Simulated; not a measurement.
The multiplicity was assumed; other spin states weren't computed. The geometry has D5h symmetry (within 0.05 Å) and had no frequency check at the DFT level, so a distortion to lower symmetry isn't ruled out.

Species: C10F10Fe with the pieces (SMILES) Fc1c(F)c(F)[c-](F)c1F, start 2 (charge 0, multiplicity 1).

Computed with PBE-D3(BJ)/def2-SVP. No frequencies were computed at this level.

Input:
```yaml
crystal:
  periodic: [false, false, false]
  atoms:
    - { symbol: Fe, position_ang: [-0.001022, 0.000985, -0.000074] }
    - { symbol: C, position_ang: [1.211199, -0.003251, 1.779905] }
    - { symbol: C, position_ang: [0.379601, 1.145669, 1.785888] }
    - { symbol: C, position_ang: [-0.970051, 0.709758, 1.79047] }
    - { symbol: C, position_ang: [-0.972606, -0.708529, 1.787517] }
    - { symbol: C, position_ang: [0.375486, -1.149223, 1.780823] }
    - { symbol: F, position_ang: [2.537335, -0.005622, 1.812141] }
    - { symbol: F, position_ang: [0.791909, 2.405909, 1.824588] }
    - { symbol: F, position_ang: [-2.041312, 1.490919, 1.834244] }
    - { symbol: F, position_ang: [-2.046628, -1.48604, 1.82819] }
    - { symbol: F, position_ang: [0.783094, -2.411158, 1.814384] }
    - { symbol: C, position_ang: [1.201823, 0.002191, -1.78637] }
    - { symbol: C, position_ang: [0.367063, 1.148821, -1.786361] }
    - { symbol: C, position_ang: [-0.981389, 0.709293, -1.78439] }
    - { symbol: C, position_ang: [-0.980081, -0.708986, -1.78311] }
    - { symbol: C, position_ang: [0.369236, -1.146043, -1.784242] }
    - { symbol: F, position_ang: [2.527779, 0.003549, -1.825883] }
    - { symbol: F, position_ang: [0.775684, 2.410287, -1.825664] }
    - { symbol: F, position_ang: [-2.054995, 1.487631, -1.82144] }
    - { symbol: F, position_ang: [-2.052248, -1.489313, -1.818934] }
    - { symbol: F, position_ang: [0.780021, -2.406846, -1.821481] }
basis:
  gaussian: { orbitals: def2-svp }
hamiltonian:
  xc: pbe
  dispersion: d3bj
relax:
  max_steps: 150
```

Output:

```
Functional definition: PBE
3440 factors; their error is unknown
mean field evaluation 1: about -71822.4958 eV, gradient 1.3e2 eV
mean field evaluation 2: about -71399.3701 eV, gradient 3.3e2 eV
mean field evaluation 4: about -71705.4787 eV, gradient 2.8e2 eV
mean field evaluation 8: about -71846.9368 eV, gradient 6.2e-1 eV
mean field -71846.93772993 eV, -2640.3262619716 hartree, gradient 1.4e-5 eV, S^2 0.000000; 0 other end points of the search recorded, 0 dependent functions left out
reference -71846.93781334 eV, -2640.3262650366 hartree; 88, 88 occupied and 223, 223 virtual orbitals, 3440 factors
relax step   1: F+E_penalty+E_count = -71847.64193828 eV  Δ(F+E_penalty+E_count) = +0.000e0 eV  max|allowed force component| = 8.762e-1 eV/Å  Δτ_max = 0.0000 Å  (49 SCF iters, accepted)
these checks for a lower state are left out or cut short: starts, cluster_reference, orbital_swaps, neighbouring_geometries, increment
3440 factors; their error is unknown
mean field evaluation 16: about -71847.5644 eV, gradient 5.4e-1 eV
mean field -71847.56512904 eV, -2640.3493184636 hartree, gradient 1.8e-5 eV, S^2 0.000000; 0 other end points of the search recorded, 0 dependent functions left out
reference -71847.56521239 eV, -2640.3493215263 hartree; 88, 88 occupied and 223, 223 virtual orbitals, 3440 factors
relax step   2: F+E_penalty+E_count = -71848.28488536 eV  Δ(F+E_penalty+E_count) = -6.429e-1 eV  max|allowed force component| = 4.396e-1 eV/Å  Δτ_max = 0.0901 Å  (41 SCF iters, accepted)
these checks for a lower state are left out or cut short: starts, cluster_reference, orbital_swaps, neighbouring_geometries, increment
3440 factors; their error is unknown
mean field -71847.71930554 eV, -2640.3549843453 hartree, gradient 1.2e-5 eV, S^2 0.000000; 0 other end points of the search recorded, 0 dependent functions left out
reference -71847.71938896 eV, -2640.3549874111 hartree; 88, 88 occupied and 223, 223 virtual orbitals, 3440 factors
relax step   3: F+E_penalty+E_count = -71848.48048883 eV  Δ(F+E_penalty+E_count) = -1.956e-1 eV  max|allowed force component| = 2.588e-1 eV/Å  Δτ_max = 0.1511 Å  (40 SCF iters, accepted)
these checks for a lower state are left out or cut short: starts, cluster_reference, orbital_swaps, neighbouring_geometries, increment
3440 factors; their error is unknown
mean field evaluation 32: about -71847.7698 eV, gradient 4.9e-4 eV
mean field -71847.76976713 eV, -2640.3568387744 hartree, gradient 1.7e-5 eV, S^2 0.000000; 0 other end points of the search recorded, 0 dependent functions left out
reference -71847.76985068 eV, -2640.3568418449 hartree; 88, 88 occupied and 223, 223 virtual orbitals, 3440 factors
relax step   4: F+E_penalty+E_count = -71848.52041782 eV  Δ(F+E_penalty+E_count) = -3.993e-2 eV  max|allowed force component| = 3.038e-2 eV/Å  Δτ_max = 0.0334 Å  (35 SCF iters, accepted)
these checks for a lower state are left out or cut short: starts, cluster_reference, orbital_swaps, neighbouring_geometries, increment
3440 factors; their error is unknown
mean field -71847.76985501 eV, -2640.3568420042 hartree, gradient 1.4e-5 eV, S^2 0.000000; 0 other end points of the search recorded, 0 dependent functions left out
reference -71847.76993858 eV, -2640.3568450754 hartree; 88, 88 occupied and 223, 223 virtual orbitals, 3440 factors
relax step   5: F+E_penalty+E_count = -71848.52054260 eV  Δ(F+E_penalty+E_count) = -1.248e-4 eV  max|allowed force component| = 1.104e-2 eV/Å  Δτ_max = 0.0028 Å  (37 SCF iters, accepted)
these checks for a lower state are left out or cut short: starts, cluster_reference, orbital_swaps, neighbouring_geometries, increment
3440 factors; their error is unknown
mean field -71847.76989283 eV, -2640.3568433938 hartree, gradient 1.4e-5 eV, S^2 0.000000; 0 other end points of the search recorded, 0 dependent functions left out
reference -71847.76997639 eV, -2640.3568464647 hartree; 88, 88 occupied and 223, 223 virtual orbitals, 3440 factors
relax step   6: F+E_penalty+E_count = -71848.52055644 eV  Δ(F+E_penalty+E_count) = -1.384e-5 eV  max|allowed force component| = 4.149e-4 eV/Å  Δτ_max = 0.0006 Å  (37 SCF iters, accepted)
3440 factors; their error is unknown
mean field evaluation 64: about -71847.7690 eV, gradient 5.8e-1 eV
mean field -71847.76989283 eV, -2640.3568433938 hartree, gradient 9.1e-6 eV, S^2 0.000000; 1 other end points of the search recorded, 0 dependent functions left out
reference -71847.76997639 eV, -2640.3568464647 hartree; 88, 88 occupied and 223, 223 virtual orbitals, 3440 factors
Total energy: -71848.52064001 eV, -2640.3844328438 hartree
Atom 0 at    -0.000119     0.000058     0.000010 Å, force     0.000167    -0.000370     0.000013 eV/Å
Atom 1 at     1.231866    -0.003383     1.592722 Å, force    -0.000289     0.000122     0.000037 eV/Å
Atom 2 at     0.385873     1.165836     1.595837 Å, force    -0.000089    -0.000174    -0.000011 eV/Å
Atom 3 at    -0.987552     0.722556     1.599253 Å, force     0.000388    -0.000280    -0.000073 eV/Å
Atom 4 at    -0.990361    -0.720644     1.598318 Å, force     0.000133     0.000257    -0.000013 eV/Å
Atom 5 at     0.381316    -1.169284     1.594322 Å, force    -0.000191     0.000158     0.000028 eV/Å
Atom 6 at     2.561433    -0.006025     1.661049 Å, force     0.000106     0.000075     0.000036 eV/Å
Atom 7 at     0.799356     2.429282     1.667673 Å, force     0.000027     0.000155    -0.000056 eV/Å
Atom 8 at    -2.061302     1.506003     1.674764 Å, force    -0.000032     0.000029     0.000013 eV/Å
Atom 9 at    -2.067134    -1.500028     1.672806 Å, force    -0.000140    -0.000041    -0.000019 eV/Å
Atom 10 at     0.789890    -2.434420     1.664470 Å, force    -0.000001    -0.000117    -0.000054 eV/Å
Atom 11 at     1.223388     0.002319    -1.599227 Å, force    -0.000347     0.000159    -0.000039 eV/Å
Atom 12 at     0.373840     1.168958    -1.596393 Å, force    -0.000128    -0.000088    -0.000012 eV/Å
Atom 13 at    -0.998233     0.721510    -1.593066 Å, force     0.000415    -0.000318     0.000072 eV/Å
Atom 14 at    -0.996654    -0.721690    -1.593908 Å, force     0.000167     0.000180     0.000004 eV/Å
Atom 15 at     0.376383    -1.166159    -1.597756 Å, force    -0.000156     0.000139    -0.000040 eV/Å
Atom 16 at     2.552576     0.003773    -1.674623 Å, force     0.000039     0.000090    -0.000031 eV/Å
Atom 17 at     0.783129     2.433732    -1.668857 Å, force     0.000044     0.000220     0.000065 eV/Å
Atom 18 at    -2.074729     1.501799    -1.661900 Å, force     0.000038     0.000022    -0.000008 eV/Å
Atom 19 at    -2.071457    -1.504225    -1.663645 Å, force    -0.000124    -0.000073     0.000030 eV/Å
Atom 20 at     0.788391    -2.429967    -1.671648 Å, force    -0.000026    -0.000145     0.000059 eV/Å
Dipole moment:     0.000048    -0.000029     0.000002 e Å
```

Cost: about 2.7 core-minutes (a rough figure).
